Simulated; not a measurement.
Bk4+, configuration [Rn] 5f7 (the NIST ground configuration). All-electron calculation, Dirac Kohn-Sham, Wu-Cohen GGA, spin-unpolarised, spherical densities, finite nucleus; open shells are shared between the two j in proportion to 2j + 1; Fermi nuclear charge, rms radius 5.82 fm (estimated from 0.836 A^(1/3) + 0.57 fm). Program: a radial shooting solver on a logarithmic mesh with Libxc functionals.

Unscreened Slater integrals over Kohn-Sham orbitals (eV). Large and small components are both included. Empty in this configuration: 6d3/2.

F0(5f7/2,5f7/2): 21.903
F2(5f7/2,5f7/2): 10.956
F4(5f7/2,5f7/2): 7.1729
F6(5f7/2,5f7/2): 5.2722
F0(5f7/2,5f5/2): 22.151
F2(5f7/2,5f5/2): 11.082
F4(5f7/2,5f5/2): 7.2571
G2(5f7/2,5f5/2): 11.065
G4(5f7/2,5f5/2): 7.2484
G6(5f7/2,5f5/2): 5.3292
F0(5f7/2,6p3/2): 17.026
F2(5f7/2,6p3/2): 7.4279
G2(5f7/2,6p3/2): 4.5849
G4(5f7/2,6p3/2): 3.4527
F0(5f7/2,6p1/2): 18.791
G4(5f7/2,6p1/2): 4.6890
F0(5f7/2,6d3/2): 13.877
F2(5f7/2,6d3/2): 4.9495
G3(5f7/2,6d3/2): 2.1424
G5(5f7/2,6d3/2): 1.6429
F0(5f5/2,5f5/2): 22.409
F2(5f5/2,5f5/2): 11.218
F4(5f5/2,5f5/2): 7.3512
F0(5f5/2,6p3/2): 17.126
F2(5f5/2,6p3/2): 7.3567
G2(5f5/2,6p3/2): 4.3981
G4(5f5/2,6p3/2): 3.3339
F0(5f5/2,6p1/2): 18.929
G2(5f5/2,6p1/2): 6.2431
F0(5f5/2,6d3/2): 13.929
F2(5f5/2,6d3/2): 4.8612
G1(5f5/2,6d3/2): 2.5624
G3(5f5/2,6d3/2): 2.0327
F0(6p3/2,6p3/2): 14.959
F2(6p3/2,6p3/2): 8.2428
F0(6p3/2,6p1/2): 15.903
G2(6p3/2,6p1/2): 8.1294
F0(6p3/2,6d3/2): 12.828
F2(6p3/2,6d3/2): 6.6016
G1(6p3/2,6d3/2): 7.7799
G3(6p3/2,6d3/2): 4.9148
F0(6p1/2,6p1/2): 17.161
F0(6p1/2,6d3/2): 13.325
G1(6p1/2,6d3/2): 6.1901
F0(6d3/2,6d3/2): 11.515
F2(6d3/2,6d3/2): 6.2731

Run time: the run behind this took 0.15 s of wall time on one thread (processor not recorded).
